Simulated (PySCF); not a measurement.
Nuclear repulsion and electron count by hand

System: Cl₂CrO₂, singlet, at a GFN2-xTB geometry (such geometries of metal compounds can be far from the true shape). Level: BHANDHLYP/6-31G* (PySCF). Sums are taken with unrounded values, so a last digit can differ.

Coordinates (Å):

```
atom         x         y         z
----  --------  --------  --------
Cr1    0.36162  -0.06306   0.11655
O2     1.44045  -0.59234  -0.86408
O3     0.79045   0.20331   1.58312
Cl4   -0.38616   1.66825  -0.64496
Cl5   -1.17420  -1.39615   0.14205
```

Problem. Work out the nuclear repulsion energy and the numbers of alpha and beta electrons.

Solution. In atomic units each pair adds Z_i Z_j / r_ij, with r in bohr (1 bohr = 0.529177 Å).
| pair | r (Å) | r (bohr) | Z_i Z_j | term (Eh) |
|---|---|---|---|---|
| Cr1-O2 | 1.5510 | 2.9310 | 192 | 65.5066 |
| Cr1-O3 | 1.5510 | 2.9310 | 192 | 65.5066 |
| Cr1-Cl4 | 2.0338 | 3.8434 | 408 | 106.1557 |
| Cr1-Cl5 | 2.0338 | 3.8434 | 408 | 106.1557 |
| O2-O3 | 2.6541 | 5.0156 | 64 | 12.7603 |
| O2-Cl4 | 2.9146 | 5.5078 | 136 | 24.6924 |
| O2-Cl5 | 2.9146 | 5.5078 | 136 | 24.6924 |
| O3-Cl4 | 2.9146 | 5.5078 | 136 | 24.6924 |
| O3-Cl5 | 2.9146 | 5.5078 | 136 | 24.6924 |
| Cl4-Cl5 | 3.2605 | 6.1615 | 289 | 46.9043 |
The sum is 501.7588 Eh; PySCF gives 501.7588 Eh. The atomic numbers add up to 74, so at charge +0 there are 74 electrons; multiplicity 1 means 0 unpaired, so 37 alpha and 37 beta.
